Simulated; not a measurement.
Values are calculated unless marked as measured or tabulated.
The chromium ion Cr2+, 22 electrons, occupied as [Ne] 3s2 3p5.75 3d4 4s0.25 (fractional occupations, a model configuration). Level of theory: Dirac Kohn-Sham, PBE, spin-unpolarised, spherical densities, point nucleus; open shells fill j = l - 1/2 first (a radial shooting solver on a logarithmic mesh with Libxc functionals).

Unscreened Slater integrals over Kohn-Sham orbitals (hartree). Large and small components are both included. Empty in this configuration: 3d5/2.

\begin{tabular}{lr}
integral & value \\ \hline
F0(4s1/2,4s1/2) & 0.33761 \\
F0(4s1/2,3d3/2) & 0.41838 \\
G2(4s1/2,3d3/2) & 0.059307 \\
F0(4s1/2,3p3/2) & 0.43005 \\
G1(4s1/2,3p3/2) & 0.030355 \\
F0(4s1/2,3p1/2) & 0.43045 \\
G1(4s1/2,3p1/2) & 0.030065 \\
F0(4s1/2,3d5/2) & 0.41818 \\
G2(4s1/2,3d5/2) & 0.059673 \\
F0(3d3/2,3d3/2) & 0.77457 \\
F2(3d3/2,3d3/2) & 0.35607 \\
F0(3d3/2,3p3/2) & 0.84962 \\
F2(3d3/2,3p3/2) & 0.39950 \\
G1(3d3/2,3p3/2) & 0.49684 \\
G3(3d3/2,3p3/2) & 0.29961 \\
F0(3d3/2,3p1/2) & 0.85295 \\
G1(3d3/2,3p1/2) & 0.49878 \\
F0(3d3/2,3d5/2) & 0.77331 \\
F2(3d3/2,3d5/2) & 0.35551 \\
G2(3d3/2,3d5/2) & 0.35530 \\
G4(3d3/2,3d5/2) & 0.22061 \\
F0(3p3/2,3p3/2) & 0.94701 \\
F2(3p3/2,3p3/2) & 0.47442 \\
F0(3p3/2,3p1/2) & 0.95122 \\
G2(3p3/2,3p1/2) & 0.47622 \\
F0(3p3/2,3d5/2) & 0.84808 \\
F2(3p3/2,3d5/2) & 0.39870 \\
G1(3p3/2,3d5/2) & 0.49598 \\
G3(3p3/2,3d5/2) & 0.29906 \\
F0(3p1/2,3p1/2) & 0.95550 \\
F0(3p1/2,3d5/2) & 0.85139 \\
G3(3p1/2,3d5/2) & 0.29984 \\
F0(3d5/2,3d5/2) & 0.77206 \\
F2(3d5/2,3d5/2) & 0.35495 \\
F4(3d5/2,3d5/2) & 0.22038 \\
\end{tabular}

The run behind this took 0.13 s of wall time on one thread (processor not recorded).
